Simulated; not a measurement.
Cost and result up the ladder for Cu(CNMe)(OMe) (C3H6CuNO) (12 atoms). The state is a singlet with charge 0. Geometry: r2SCAN-D4/def2-SVP.

Cartesian coordinates in Å:
```
C 0.941 0.400 0.239
C 3.023 1.884 -0.141
C -3.078 -1.811 -0.020
Cu -0.505 -0.595 0.452
N 1.889 1.077 0.063
O -1.927 -1.601 0.708
H 3.602 1.967 0.792
H 2.719 2.893 -0.459
H 3.668 1.446 -0.919
H -3.671 -0.885 -0.204
H -3.762 -2.509 0.513
H -2.898 -2.267 -1.022
```

The program on 4 threads of AMD EPYC 9R14 on a shared host. Times are rough, and most runs start from the orbitals of an earlier one. ωB97M-V/def2-TZVP serves as the yardstick here, not as an exact answer. Differences are given only for rows in sets of like size (and for xTB, whose basis is part of the method), since another set adds its own error. Binding counts from free atoms at the same level (C triplet, Cu doublet, N quartet, O triplet, H doublet; other spins of the atoms weren't run), without zero-point energy or a counterpoise term.

Correlated methods freeze 14 core orbitals. The rows differ in basis, and correlated rows in double-zeta sets carry the largest basis error. No other spin state of charge 0 was run. Another isomer (singlet) lies 0.50 eV lower at PBE0-D4/def2-TZVP; other spin states weren't run for this one.

Correlated methods converge slowly with the basis, most of all in double-zeta sets.

```tsv
level	functions	binding energy per atom (eV)	difference from ωB97M-V/def2-TZVP (eV)	remarks
revPBE-D4/def2-TZVP	236	4.00	0.03	–
CCSD(T)/def2-SVP	131	3.78	–	test for broken spin undecided
ωB97M-V/def2-TZVP	236	3.98	0.00	–
r2SCAN-D4/def2-TZVP	236	4.01	0.03	–
PBE0-D4/def2-TZVP	236	3.98	0.00	–
MP2/def2-TZVP	236	3.94	-0.03	test for broken spin undecided
PBE0-D4/def2-SVP	131	4.04	–	–
PBE-D4/def2-SVP	131	4.20	–	–
PBE-D4/def2-TZVP (with forces)	236	4.13	0.15	–
```

**Question.** Estimate how long each takes.

**Answer.** PBE-D4/def2-SVP 0.85 s; PBE0-D4/def2-SVP 1.4 s; PBE-D4/def2-TZVP (with forces) 2.1 s; revPBE-D4/def2-TZVP 2.7 s; MP2/def2-TZVP 2.8 s; PBE0-D4/def2-TZVP 3 s; r2SCAN-D4/def2-TZVP 3 s; ωB97M-V/def2-TZVP 6.5 s; CCSD(T)/def2-SVP 13 s. On shared hardware such times vary by a factor of up to 3.
